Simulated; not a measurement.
All-electron atom: Sg+ in [Rn] 5f14 6d3 7s2.

Method: Dirac Kohn-Sham, PBEsol, spin-unpolarised, spherical densities, point nucleus; open shells fill j = l - 1/2 first; computed with a radial shooting solver on a logarithmic mesh with Libxc functionals.

Energy parts (eV):
| part | energy |
|---|---|
| total | -1110731.78 |
| kinetic | 1519215.00 |
| electron-nucleus | -3015279.96 |
| Hartree | 402220.69 |
| exchange-correlation | -16887.52 |

Orbitals (lengths in bohr, moments of r in powers of bohr; r(90%) holds 90 % of the orbital's charge):
orbital  occ.  eigenvalue (eV)  r(90%)   <1/r>
1s1/2       2        -165897.3  0.0204   165.7
2s1/2       2        -32834.22  0.0715   43.43
2p1/2       2        -31762.95  0.0610   43.13
2p3/2       4        -23770.68  0.0775   26.91
3s1/2       2        -8653.731   0.174   15.37
3p1/2       2        -8175.026   0.167   15.20
3p3/2       4        -6266.221   0.197   10.88
3d3/2       4        -5568.408   0.175   10.78
3d5/2       6        -5221.766   0.183   10.07
4s1/2       2        -2392.143   0.362   6.553
4p1/2       2        -2169.633   0.361   6.416
4p3/2       4        -1637.995   0.418   4.941
4d3/2       4        -1304.611   0.417   4.773
4d5/2       6        -1214.376   0.432   4.520
4f5/2       6        -775.3099   0.419   4.297
4f7/2       8        -749.4151   0.426   4.202
5s1/2       2        -586.3901   0.712   3.000
5p1/2       2        -491.8381   0.735   2.877
5p3/2       4        -346.6017   0.854   2.305
5d3/2       4        -212.7543   0.936   2.091
5d5/2       6        -191.7522   0.976   1.987
5f5/2       6         -39.5656    1.32   1.540
5f7/2       8         -35.8679    1.36   1.496
6s1/2       2         -98.9675    1.53   1.274
6p1/2       2         -68.6146    1.69   1.148
6p3/2       4         -43.3772    2.08  0.9009
6d3/2       3         -12.4257    3.21  0.6139
6d5/2       0         -10.8656    3.46  0.5686
7s1/2       2         -14.0497    4.04  0.4531

The highest occupied level is 6d3/2 at -12.426 eV. The density falls to 0.001 e/bohr^3 at r = 4.42 bohr.

Cost: the calculation behind this took 0.23 s on one thread (processor not recorded).
